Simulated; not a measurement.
Coupled-cluster diagnostics for Zn(CCH)2 (C4H2Zn).

Geometry of the singlet (r2SCAN-D4/def2-SVP):

```xyz
7

Zn    0.0039   -0.0056    0.0009
C    -1.4135   -1.0807   -0.5405
C    -2.3492   -1.7849   -0.8969
H    -3.1717   -2.4050   -1.2106
C     1.4188    1.0729    0.5420
C     2.3479    1.7871    0.8958
H     3.1637    2.4161    1.2093
```

Correlated methods freeze 13 core orbitals.

Q: Estimate the CCSD(T) correlation energy, the shares of MP2 and (T), T1 and the reference's ⟨S²⟩ for: charge 0, singlet, own geometry in def2-TZVPP; and the rough time on 4 threads of Arm Neoverse V2 on a shared host.

A: 
| state | basis | correlation (eV) | MP2 share (%) | (T) share (%) | T1 | ⟨S²⟩ (pure) | wall time |
| --- | --- | --- | --- | --- | --- | --- | --- |
| charge 0, singlet, own geometry | def2-TZVPP | -30.402 | 98.8 | 4.5 | 0.016 | 0.00 (0.00) | 85 s |
Customary marks for T1 are 0.02 (closed shells), 0.045 (open shells) and about 0.05 (3d metals). T1 stays under 0.02 throughout.
